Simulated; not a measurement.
Reaction (hydrogenolysis of the Si–F bond): `C#C[Si](F)(F)F` + H₂ → `C#C[SiH](F)F` + H–F

Calculated with an electronic-structure code (gas phase, PBE0-D4/def2-TZVP geometries, no zero-point term in ΔE). CCSD(T)/CBS is the MP2 limit (def2-TZVPP, def2-QZVPP) plus CCSD(T) − MP2 in def2-TZVPP, frozen cores. This one scheme is used for every species. DFT in def2-TZVPP.

`C#C[Si](F)(F)F`:

```xyz
7

C    -1.830    0.448   -0.576
C    -0.712    0.174   -0.224
Si    0.953   -0.233    0.300
F     0.927   -1.247    1.499
F     1.721    1.054    0.765
F     1.762   -0.887   -0.875
H    -2.821    0.690   -0.888
```

H₂:

Cartesian coordinates in Å:
```
H -0.223 0.281 0.104
H 0.223 -0.281 -0.104
```

`C#C[SiH](F)F`:

```xyz
7

C     0.388   -1.859   -0.528
C     0.148   -0.719   -0.220
Si   -0.196    0.972    0.317
F     0.764    1.965   -0.453
F    -1.683    1.347   -0.072
H     0.599   -2.867   -0.808
H    -0.019    1.161    1.763
```

H–F:

```xyz
2

F    -0.099   -0.348    0.284
H     0.099    0.348   -0.284
```

CCSD(T)/CBS gives +133.9 kJ/mol.

**Question.** Another level gave +142.4 kJ/mol. Which?
A. r2SCANh-D4/def2-TZVPP
B. PBE0/def2-TZVPP
C. CCSD/def2-TZVPP
D. BHLYP-D4/def2-TZVPP

**Answer.** A. r2SCANh-D4 142.4, PBE0 126.5, CCSD/def2-TZVPP 133.1, BHLYP-D4 138.0 kJ/mol.

Largest T1 diagnostic among the species: 0.013.

At CCSD(T), def2-SVP lies −13.1 kJ/mol from the extrapolated value and def2-TZVPP +0.3 kJ/mol. Leaving LDA and LC-ωPBE aside and taking each functional with its dispersion term where it has one, the values, not all of them listed here, spread over 17.6 kJ/mol, from PBE-D4 to B97M-V. LDA lies +5.8 kJ/mol from PBE without D4.

CCSD(T)/CBS has its own doubt, a few kJ/mol and more with outer-core shells, so smaller differences from it don't rank the levels.

Wall times of runs on species here (2 to 7 atoms): CCSD(T)/def2-QZVPP single point (2 runs), 0.15 to 0.75 s each on 2 threads; PBE0-D4/def2-TZVPP single point (4 runs), 0.05 to 2.7 s each on 2 to 4 threads; B97M-V/def2-TZVPP single point (4 runs), 0.15 to 8.5 s each on 2 to 4 threads; PBE0-D4/def2-TZVP vibrational analysis (4 runs), 0.15 to 88 s each on 2 to 4 threads. The processor was Arm Neoverse V1 (where recorded). Some hosts were shared, so the times are rough. The program was a development build.
